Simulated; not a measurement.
The numbers below are computed, except where a source is named.
Species: Te III. Configuration: [Kr] 4d10 5s2 5p2.

Code: a radial shooting solver on a logarithmic mesh with Libxc functionals. Model: Dirac Kohn-Sham, XLYP, spin-unpolarised, spherical densities, finite nucleus; open shells are shared between the two j in proportion to 2j + 1; Fermi nuclear charge, rms radius 4.7423 fm.

Energy parts (hartree):
total: -6796.81967
kinetic: 7188.03070
electron-nucleus: -16474.22921
Hartree: 2666.11564
exchange-correlation: -176.73681

Orbitals (lengths in bohr, moments of r in powers of bohr; r(90%) holds 90 % of the orbital's charge):
| orbital | occ. | eigenvalue (hartree) | r(90%) | small-component weight |
|---|---|---|---|---|
| 1s1/2 | 2 | -1162.442 | 0.0500 | 3.66e-02 |
| 2s1/2 | 2 | -178.8100 | 0.185 | 7.80e-03 |
| 2p1/2 | 2 | -167.5939 | 0.165 | 7.83e-03 |
| 2p3/2 | 4 | -157.5003 | 0.173 | 7.45e-03 |
| 3s1/2 | 2 | -36.14718 | 0.474 | 2.29e-03 |
| 3p1/2 | 2 | -31.53379 | 0.470 | 2.24e-03 |
| 3p3/2 | 4 | -29.65298 | 0.486 | 2.13e-03 |
| 3d3/2 | 4 | -21.50951 | 0.464 | 2.01e-03 |
| 3d5/2 | 6 | -21.11615 | 0.469 | 1.98e-03 |
| 4s1/2 | 2 | -6.73996 | 1.10 | 6.45e-04 |
| 4p1/2 | 2 | -5.15389 | 1.17 | 5.83e-04 |
| 4p3/2 | 4 | -4.79557 | 1.22 | 5.50e-04 |
| 4d3/2 | 4 | -2.26444 | 1.47 | 4.07e-04 |
| 4d5/2 | 6 | -2.21016 | 1.49 | 3.99e-04 |
| 5s1/2 | 2 | -1.19928 | 2.86 | 1.14e-04 |
| 5p1/2 | 0.666667 | -0.84436 | 3.37 | 8.43e-05 |
| 5p3/2 | 1.33333 | -0.80492 | 3.49 | 7.89e-05 |
| 5d3/2 | 0 | -0.38424 | 5.30 | 3.54e-05 |
| 5d5/2 | 0 | -0.38102 | 5.34 | 3.49e-05 |
| 6s1/2 | 0 | -0.39347 | 6.37 | 2.82e-05 |

The highest occupied level is 5p3/2 at -21.903 eV. The density falls to 0.001 e/bohr^3 at r = 3.94 bohr. Summed over all electrons, <r^2> = 40.36 bohr^2, which gives a Langevin (diamagnetic) susceptibility term of -32 x 10^-6 cm^3/mol.

Run on one thread of a shared host, so times are rough (Intel(R) Xeon(R) Platinum 8488C): 0.16 s of CPU time, 0.18 s wall, 15 iterations on 2299 mesh points.
